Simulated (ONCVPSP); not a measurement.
# Which change was made? (No, ONCV)

* Element: nobelium (No)
* Generator: ONCVPSP 4.0.1
* Type: optimised norm-conserving Vanderbilt (ONCV)
* Functional: LDA (Perdew-Wang 92)
* Relativity: fully relativistic
* Frozen core: [Xe] 4f14 5d10 5f13
* Valence charge: 11
* Reference configuration: 6s2 6p6 6d1 7s1 (charge +1)
* Partial waves: 6s+7s: rc 1.85 bohr, ncon 4, nbas 7, qcut 5.7 1/bohr, 3 projectors, debl 2.9 Ha; 6p: rc 2.20 bohr, ncon 4, nbas 7, qcut 7.2 1/bohr, 2 projectors, debl 0.5 Ha; 6d: rc 3.05 bohr, ncon 4, nbas 8, qcut 5.7 1/bohr, 2 projectors, debl 3.3 Ha
* Local potential: polynomial inside 1.40 bohr (lpopt 5, dvloc0 3 Ha)
* Core correction: Teter function, fcfact 4, rcfact 1.5

Open shells are filled in proportion to 2j + 1.

In the p channel the program set the typed energies aside and used -1.195, 0.250 Ha (j = l + 1/2; the other j can differ).

Cutoffs, loose and tight: the cutoffs (Ha) at which the residual kinetic energy of the hardest occupied pseudo-wave falls to 1 and 0.1 mHa per electron. They do not see the model core or the augmentation charge, which bear on the density cutoff. Test errors are all-electron minus pseudo excitation energies from the reference, over the configurations 6s2 6p6 6d1 7s2; 6s2 6p6 6d1 7s0; 6s2 6p6 6d0 7s0; 6s2 6p6 6d0 7s2; variants that change the core or the reference have their own tests.

The base gives: outcome: generated, projector energies reset by the program; cutoff, loose: 14 Ha; cutoff, tight: 20 Ha; bound ghosts: none; GHOST(+) flags above zero: s, p3/2; largest test error (meV): -96.

Question: After one change the result is: outcome: generated, projector energies reset by the program; cutoff, loose: 14 Ha; cutoff, tight: 20 Ha; bound ghosts: none; GHOST(+) flags above zero: s, p3/2; largest test error (meV): -463. Which change was it?
A. core correction Teter function, fcfact 4, rcfact 1.86
B. core correction Teter function, fcfact 4, rcfact 2.06
C. core correction Teter function, fcfact 4, rcfact 1.36

Answer: A. The others give: core correction Teter function, fcfact 4, rcfact 2.06 → outcome: generated, projector energies reset by the program; cutoff, loose: 14 Ha; cutoff, tight: 20 Ha; bound ghosts: none; GHOST(+) flags above zero: s, p3/2; largest test error (meV): -724 | core correction Teter function, fcfact 4, rcfact 1.36 → outcome: generated, projector energies reset by the program; cutoff, loose: 14 Ha; cutoff, tight: 20 Ha; bound ghosts: none; GHOST(+) flags above zero: s, p3/2; largest test error (meV): -37.

Timing: 3 timed runs behind this took 6.5 to 6.6 s of wall time each, on one thread (processor not recorded).
